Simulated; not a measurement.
Reactions of C$_{2}$H$_{6}$AlClSi (`C=C(Cl)[SiH2][AlH2]`).

Gas-phase electronic energies from the program, PBE0-D4/def2-TZVP geometries. CBS: MP2 limit from def2 TZ/QZ plus the TZ coupled-cluster correction, frozen cores. This one scheme is used for every species. DFT in def2-TZVPP. def2 core potentials past Kr. For Se, Te outer-core shells are correlated without core-valence functions, which leaves a few kJ/mol of doubt a bond. Scalar relativity is left out up to krypton. Each species was taken in one conformer, which may not be the lowest. Close contacts that the SMILES don't draw, and that count in the energies: Al···Cl 2.59 Å in `C=C(Cl)[SiH2][AlH2]`; Al···Te 2.86 Å in `O=C[Te][SiH2][AlH2]`; Cl···Al 2.46 Å in `[AlH2][C]1(Cl)C[SiH2]1`.

```
                                                                     reaction  CCSD(T)/CBS(def2) (kJ/mol)
         `C=C(Cl)[SiH2][AlH2]` + `O=C[TeH]` → `O=C[Te][SiH2][AlH2]` + `C=CCl`                         -75
                `C=C(Cl)[SiH2][AlH2]` + `CCO` → `C=C(Cl)OCC` + `[AlH2][SiH3]`                          66
                             `C=C(Cl)[SiH2][AlH2]` → `[AlH2][C]1(Cl)C[SiH2]1`                           ?
                    `C=C(Cl)[SiH2][AlH2]` + NH₃ → `C=C(N)Cl` + `[AlH2][SiH3]`                          62
`C=C(Cl)[SiH2][AlH2]` + `C[SiH](S)Cl` → `C[SiH]([AlH2])Cl` + `C=C(Cl)[SiH2]S`                          28
        `C=C(Cl)[SiH2][AlH2]` + `NC[SeH]` → `NC[SiH2][AlH2]` + `C=C(Cl)[SeH]`                           ?
      `C=C(Cl)[SiH2][AlH2]` + `[SiH3]SS` → `[AlH2][SiH2]S` + `C=C(Cl)S[SiH3]`                         -35
              `C=C(Cl)[SiH2][AlH2]` + SiH₄ → `C=C(Cl)[SiH2][SiH3]` + `[AlH3]`                          18
                  `C=C(Cl)[SiH2][AlH2]` + CH₃NH₂ → `CN[SiH2][AlH2]` + `C=CCl`                         -12
     `C=C(Cl)[SiH2][AlH2]` + `[OH][AlH2]` → `[AlH2][O][SiH2][AlH2]` + `C=CCl`                           ?
```

Q: Fill in the missing values. (An estimate is asked.)

A: Computed: `C=C(Cl)[SiH2][AlH2]` → `[AlH2][C]1(Cl)C[SiH2]1`: +44.9 kJ/mol; `C=C(Cl)[SiH2][AlH2]` + `NC[SeH]` → `NC[SiH2][AlH2]` + `C=C(Cl)[SeH]`: +37.0 kJ/mol; `C=C(Cl)[SiH2][AlH2]` + `[OH][AlH2]` → `[AlH2][O][SiH2][AlH2]` + `C=CCl`: -75.0 kJ/mol.

Largest T1 diagnostic: 0.016, for `O=C[TeH]`.

Wall-clock times of runs on species here (4 to 13 atoms): PBE0-D4/def2-TZVPP single point (26 runs), 0.35 to 7 s each on 2 to 4 threads, plus one NVIDIA H100 GPU for one of the runs; PBE0-D4/def2-TZVP relaxation (26 runs), 1.1 s to 1.8 min each on 2 to 4 threads, plus one NVIDIA H100 GPU for one of the runs; CCSD(T)/def2-TZVPP single point (26 runs), 0.85 s to 7.4 min each on 2 to 4 threads, plus one NVIDIA H100 GPU for one of the runs; PBE0-D4/def2-TZVP vibrational analysis (19 runs), 6 s to 3.6 min each on 2 to 4 threads. They ran on various AMD EPYC, Arm Neoverse and Intel Xeon processors (where recorded). Some hosts and some GPUs were shared with other jobs. The program was a development build.
